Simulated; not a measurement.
Results of a calculation; reference values are marked as such.
Species: Am2+. Configuration: [Rn] 5f7 (the NIST ground configuration).

Level of theory: Dirac Kohn-Sham, PBE, spin-unpolarised, spherical densities, finite nucleus; open shells are shared between the two j in proportion to 2j + 1; Fermi nuclear charge, rms radius 5.9048 fm (a radial shooting solver on a logarithmic mesh with Libxc functionals).

Energy parts (hartree):
| part | energy |
|---|---|
| total | -30495.3711 |
| kinetic | 37958.5539 |
| electron-nucleus | -79229.3009 |
| Hartree | 11283.2371 |
| exchange-correlation | -507.8612 |

Orbitals (lengths in bohr, moments of r in powers of bohr; r(max) is where P^2 peaks):
1s1/2: occ. 2; eigenvalue (hartree) -4597.000; <1/r> 129.8; r(max) 0.007664; <r> 0.01302; small-component weight 1.37e-01
2s1/2: occ. 2; eigenvalue (hartree) -869.5594; <1/r> 33.07; r(max) 0.04622; <r> 0.05380; small-component weight 3.26e-02
2p1/2: occ. 2; eigenvalue (hartree) -840.5058; <1/r> 33.07; r(max) 0.03266; <r> 0.04333; small-component weight 3.28e-02
2p3/2: occ. 4; eigenvalue (hartree) -675.3501; <1/r> 23.65; r(max) 0.04199; <r> 0.05398; small-component weight 2.73e-02
3s1/2: occ. 2; eigenvalue (hartree) -222.1023; <1/r> 11.99; r(max) 0.1307; <r> 0.1402; small-component weight 1.12e-02
3p1/2: occ. 2; eigenvalue (hartree) -208.6223; <1/r> 11.91; r(max) 0.1206; <r> 0.1314; small-component weight 1.12e-02
3p3/2: occ. 4; eigenvalue (hartree) -170.2486; <1/r> 9.417; r(max) 0.1391; <r> 0.1505; small-component weight 9.60e-03
3d3/2: occ. 4; eigenvalue (hartree) -148.7398; <1/r> 9.321; r(max) 0.1067; <r> 0.1295; small-component weight 9.50e-03
3d5/2: occ. 6; eigenvalue (hartree) -141.0946; <1/r> 8.834; r(max) 0.1115; <r> 0.1351; small-component weight 9.10e-03
4s1/2: occ. 2; eigenvalue (hartree) -57.96965; <1/r> 5.146; r(max) 0.2903; <r> 0.3039; small-component weight 4.13e-03
4p1/2: occ. 2; eigenvalue (hartree) -51.78526; <1/r> 5.040; r(max) 0.2858; <r> 0.3015; small-component weight 4.03e-03
4p3/2: occ. 4; eigenvalue (hartree) -41.61925; <1/r> 4.184; r(max) 0.3212; <r> 0.3387; small-component weight 3.41e-03
4d3/2: occ. 4; eigenvalue (hartree) -31.73999; <1/r> 4.007; r(max) 0.3084; <r> 0.3341; small-component weight 3.20e-03
4d5/2: occ. 6; eigenvalue (hartree) -29.88960; <1/r> 3.836; r(max) 0.3184; <r> 0.3451; small-component weight 3.05e-03
4f5/2: occ. 6; eigenvalue (hartree) -16.88662; <1/r> 3.581; r(max) 0.2688; <r> 0.3313; small-component weight 2.71e-03
4f7/2: occ. 8; eigenvalue (hartree) -16.39113; <1/r> 3.517; r(max) 0.2732; <r> 0.3367; small-component weight 2.65e-03
5s1/2: occ. 2; eigenvalue (hartree) -13.37932; <1/r> 2.306; r(max) 0.5981; <r> 0.6271; small-component weight 1.37e-03
5p1/2: occ. 2; eigenvalue (hartree) -10.91129; <1/r> 2.195; r(max) 0.6131; <r> 0.6496; small-component weight 1.27e-03
5p3/2: occ. 4; eigenvalue (hartree) -8.41345; <1/r> 1.874; r(max) 0.6854; <r> 0.7292; small-component weight 1.05e-03
5d3/2: occ. 4; eigenvalue (hartree) -4.78332; <1/r> 1.652; r(max) 0.7345; <r> 0.8093; small-component weight 8.48e-04
5d5/2: occ. 6; eigenvalue (hartree) -4.41145; <1/r> 1.586; r(max) 0.7579; <r> 0.8374; small-component weight 8.00e-04
5f5/2: occ. 3; eigenvalue (hartree) -0.60907; <1/r> 1.035; r(max) 0.9487; <r> 1.305; small-component weight 3.71e-04
5f7/2: occ. 4; eigenvalue (hartree) -0.56599; <1/r> 1.002; r(max) 0.9687; <r> 1.351; small-component weight 3.51e-04
6s1/2: occ. 2; eigenvalue (hartree) -2.35280; <1/r> 0.9619; r(max) 1.269; <r> 1.390; small-component weight 3.27e-04
6p1/2: occ. 2; eigenvalue (hartree) -1.63768; <1/r> 0.8501; r(max) 1.383; <r> 1.554; small-component weight 2.60e-04
6p3/2: occ. 4; eigenvalue (hartree) -1.24627; <1/r> 0.7134; r(max) 1.588; <r> 1.804; small-component weight 1.91e-04
6d3/2: occ. 0; eigenvalue (hartree) -0.49898; <1/r> 0.4700; r(max) 2.182; <r> 2.690; small-component weight 8.06e-05
6d5/2: occ. 0; eigenvalue (hartree) -0.47373; <1/r> 0.4473; r(max) 2.288; <r> 2.813; small-component weight 7.30e-05
7s1/2: occ. 0; eigenvalue (hartree) -0.54281; <1/r> 0.3649; r(max) 3.118; <r> 3.449; small-component weight 5.36e-05
7p1/2: occ. 0; eigenvalue (hartree) -0.39906; <1/r> 0.3073; r(max) 3.679; <r> 4.074; small-component weight 3.89e-05
7p3/2: occ. 0; eigenvalue (hartree) -0.34708; <1/r> 0.2739; r(max) 4.163; <r> 4.566; small-component weight 3.27e-05

The highest occupied level is 5f7/2 at -15.401 eV. For comparison, the ionisation energy in NIST's Atomic Spectra Database is 21.7 eV (semi-empirical). In exact Kohn-Sham theory the highest level is minus the ionisation energy, but local and semilocal functionals leave it too shallow, through self-interaction and a potential that decays too fast; potentials with the right tail come closer. Summed over all electrons, <r^2> = 56.39 bohr^2, which gives a Langevin (diamagnetic) susceptibility term of -44.7 x 10^-6 cm^3/mol. The electron density at the nucleus is 7.882e+06 e/bohr^3. The density falls to 0.001 e/bohr^3 at r = 3.72 bohr.

Beside tabulated values, note that spin-unpolarised runs miss the spin-polarisation part of the exchange energy of open shells.

Run time: the run behind this needed 0.33 s of wall time on one thread (processor not recorded).
